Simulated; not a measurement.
All-electron atom: Db XXXIV in [Xe] 4f14 5d4. Method: Dirac Kohn-Sham, BLYP, spin-unpolarised, spherical densities, finite nucleus; open shells fill j = l - 1/2 first; Fermi nuclear charge, rms radius 5.96 fm (estimated from 0.836 A^(1/3) + 0.57 fm); computed with a radial shooting solver on a logarithmic mesh with Libxc functionals.

Unscreened Slater integrals over Kohn-Sham orbitals (hartree). Large and small components are both included. Empty in this configuration: 5d5/2.

\begin{tabular}{lr}
integral & value \\ \hline
F0(5d3/2,5d3/2) & 1.5452 \\
F2(5d3/2,5d3/2) & 0.81442 \\
F0(5d3/2,5p3/2) & 1.5682 \\
F2(5d3/2,5p3/2) & 0.83126 \\
G1(5d3/2,5p3/2) & 1.0537 \\
G3(5d3/2,5p3/2) & 0.67556 \\
F0(5d3/2,5p1/2) & 1.6493 \\
G1(5d3/2,5p1/2) & 1.0078 \\
F0(5d3/2,5s1/2) & 1.6582 \\
G2(5d3/2,5s1/2) & 0.77829 \\
F0(5d3/2,5d5/2) & 1.5237 \\
F2(5d3/2,5d5/2) & 0.80256 \\
G2(5d3/2,5d5/2) & 0.79781 \\
G4(5d3/2,5d5/2) & 0.55357 \\
F0(5p3/2,5p3/2) & 1.5933 \\
F2(5p3/2,5p3/2) & 0.85350 \\
F0(5p3/2,5p1/2) & 1.6792 \\
G2(5p3/2,5p1/2) & 0.80575 \\
F0(5p3/2,5s1/2) & 1.6888 \\
G1(5p3/2,5s1/2) & 1.0359 \\
F0(5p3/2,5d5/2) & 1.5455 \\
F2(5p3/2,5d5/2) & 0.81723 \\
G1(5p3/2,5d5/2) & 1.0360 \\
G3(5p3/2,5d5/2) & 0.66241 \\
F0(5p1/2,5p1/2) & 1.7917 \\
F0(5p1/2,5s1/2) & 1.8037 \\
G1(5p1/2,5s1/2) & 1.2388 \\
F0(5p1/2,5d5/2) & 1.6211 \\
G3(5p1/2,5d5/2) & 0.60050 \\
F0(5s1/2,5s1/2) & 1.8163 \\
F0(5s1/2,5d5/2) & 1.6295 \\
G2(5s1/2,5d5/2) & 0.72367 \\
F0(5d5/2,5d5/2) & 1.5036 \\
F2(5d5/2,5d5/2) & 0.79348 \\
F4(5d5/2,5d5/2) & 0.55031 \\
\end{tabular}

Cost: the calculation behind this needed 0.17 s of wall time on one thread (processor not recorded).
